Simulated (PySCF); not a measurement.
The PySCF input:
```python
from pyscf import gto, scf, dft

mol = gto.Mole()
mol.atom = '''
    B    -0.621149    0.422611    0.010609
    F     0.523029   -0.210101   -0.001078
    H    -1.601514   -0.222146   -0.043347
'''
mol.basis = 'def2-tzvp'
mol.charge = 0
mol.spin = 1
mol.verbose = 4
mol.build()

mf = dft.UKS(mol)
mf.xc = 'wb97x'
mf.kernel()
mf.analyze()
```

Q: What is the computed nuclear repulsion energy (WB97X/def2-TZVP in PySCF)?

A: 22.7061 Eh

Q: Estimate the dipole moment that WB97X/def2-TZVP returns for this input.

A: 0.64 D

Q: Predict the <S^2> from WB97X/def2-TZVP.

A: 0.752

Q: Give the HOMO energy at the level WB97X/def2-TZVP.

A: -8.65 eV

Q: Estimate the number of basis functions that WB97X/def2-TZVP returns for this input.

A: 68

Q: What total energy does WB97X/def2-TZVP give?

A: -125.272622 Ha

These values belong to the state on which the SCF converged, which isn't shown to be the lowest.
